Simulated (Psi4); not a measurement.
H$_{2}$Cl$_{2}$Si (SMILES Cl[SiH2]Cl), singlet, at a GFN2-xTB geometry, atoms displaced at random by about 0.05 Å a coordinate.

The Psi4 input:
```
memory 2 GB

molecule {
0 1
Si   -0.02467262   -0.82500150   -0.04614580
Cl    1.72529710    0.38718633   -0.02886503
Cl   -1.64575337    0.53950616   -0.07408535
H    -0.12712996   -1.50902920    1.24765817
H    -0.04772904   -1.66877980   -1.18459635
}

set {
  basis sto-3g
}

optimize('scf')
print_variables()
```

### Question
Give the number of basis functions at the level HF/STO-3G in Psi4.

### Answer
29

### Question
What is the computed total energy at the end of the optimisation (HF/STO-3G)?

### Answer
-1196.0332 Eh

### Question
Give the dipole moment at the optimised geometry (HF/STO-3G).

### Answer
3.15 D

### Question
Give the nuclear repulsion energy at the optimised geometry (HF/STO-3G).

### Answer
189.4431 Eh
